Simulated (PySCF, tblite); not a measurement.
Isomers of C4H8Si. Computed with GFN2-xTB (tblite): harmonic, unscaled wavenumbers at the GFN2-xTB geometry, gas phase. This tight-binding method is rough: wavenumbers can miss measured ones by several per cent, in bad cases by 10 to 20. Modes of hydrogen on silicon can be 10 to 20 % off. One conformer each.

Electronic energies: PBE0/pcSseg-1 single points on the GFN2-xTB geometries (PySCF, gas phase).

| SMILES | electronic energy, lowest = 0 (kcal/mol) |
| --- | --- |
| [SiH3]CC1C=C1 | 39.4 |
| C#C[SiH2]CC | 12.0 |
| C=C1CC[SiH2]1 | 5.5 |
| C=C[SiH]1CC1 | 13.6 |
| CC1=CC[SiH2]1 | 0.0 |
| CC#C[SiH2]C | 1.6 |
| C=C[C@H]1C[SiH2]1 | 17.5 |

**Question.** How do GFN2-xTB zero-point energies change the relative energies?

**Answer.** 
| SMILES | ZPE (kcal/mol) | of it from modes above 1550 cm⁻¹ | electronic (kcal/mol) | with ZPE, lowest = 0 (kcal/mol) | lowest mode (cm⁻¹) | rings |
| --- | --- | --- | --- | --- | --- | --- |
| CC1=CC[SiH2]1 | 63.5 | 34.6 | 0.0 | 0.0 | 112 | 1 |
| CC#C[SiH2]C | 61.9 | 35.5 | 1.6 | 0.0 | 11i | 0 |
| C=C1CC[SiH2]1 | 63.7 | 34.8 | 5.5 | 5.7 | 52 | 1 |
| C#C[SiH2]CC | 62.4 | 35.7 | 12.0 | 11.0 | 56 | 0 |
| C=C[SiH]1CC1 | 64.4 | 36.4 | 13.6 | 14.5 | 55 | 1 |
| C=C[C@H]1C[SiH2]1 | 63.3 | 35.5 | 17.5 | 17.3 | 99 | 1 |
| [SiH3]CC1C=C1 | 60.9 | 34.1 | 39.4 | 36.8 | 63 | 1 |

The zero-point energies span 3.5 kcal/mol, from `[SiH3]CC1C=C1` to `C=C[SiH]1CC1`. Slightly imaginary modes are left out of the zero-point energy: `CC#C[SiH2]C` 10.7i cm⁻¹. The order is unchanged, ties at the printed digit aside.

**Question.** And how do the electronic energies of GFN2-xTB itself compare?

**Answer.** `CC1=CC[SiH2]1` 0.2; `CC#C[SiH2]C` 4.3; `C=C1CC[SiH2]1` 0.0; `C#C[SiH2]CC` 13.9; `C=C[SiH]1CC1` 28.7; `C=C[C@H]1C[SiH2]1` 16.2; `[SiH3]CC1C=C1` 27.8 kcal/mol, lowest = 0. Against the energies above, taken from the same isomer `CC1=CC[SiH2]1`, the largest difference is 14.9 kcal/mol.

**Question.** What do entropy and thermal enthalpy add at 298.15 K and 1 bar (rigid rotor, harmonic oscillator, one conformer each)?

**Answer.** 
| SMILES | point group | symmetry number | S (cal/(mol K)) | H − H(0) (kcal/mol) | ZPE + H − H(0) − TS (kcal/mol) |
| --- | --- | --- | --- | --- | --- |
| CC1=CC[SiH2]1 | Cs | 1 | 78.0 | 4.68 | 44.9 |
| C=C1CC[SiH2]1 | Cs | 1 | 77.9 | 4.53 | 45.0 |
| C#C[SiH2]CC | C1 | 1 | 84.8 | 5.42 | 42.6 |
| C=C[SiH]1CC1 | Cs | 1 | 81.0 | 4.88 | 45.1 |
| C=C[C@H]1C[SiH2]1 | C1 | 1 | 78.1 | 4.67 | 44.7 |
| [SiH3]CC1C=C1 | C1 | 1 | 81.3 | 4.96 | 41.6 |

Not tabulated: `CC#C[SiH2]C` (lowest mode only 11i cm⁻¹).

Wall-clock times with 13 atoms in the input: PBE0/pcSseg-1 NMR shielding in PySCF (7 runs), 10 to 28 s each. They ran on one thread of Arm Neoverse N1 or Arm Neoverse V2. The hosts were shared with other jobs.
